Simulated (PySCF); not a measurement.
CHO2, SMILES O=C=[OH+], charge +1. Atoms are numbered in the order given.

```xyz
4

O     -0.0168     1.2318     0.0000
C     -0.0122     0.1099     0.0000
O      0.1114    -1.1026     0.0000
H     -0.6833    -1.6921     0.0000
```
Charge +1, spin multiplicity 1.

The structure is a stationary point at B3LYP-D3(BJ)/def2-TZVP. The isomer is the one that the SMILES or the coordinates give; other isomers of the formula were not compared.

Calculation: B3LYP/def2-TZVPD run with PySCF.

ESP charges are fitted to the potential on shells at 1.4 to 2.0 van der Waals radii. Atomic charges (e):

```
atom  ESP fit  meta-Löwdin    IAO
----  -------  -----------  -----
O1      -0.02        -0.04  -0.07
C2       0.69         0.80   0.83
O3      -0.16        -0.23  -0.26
H4       0.49         0.47   0.50
```
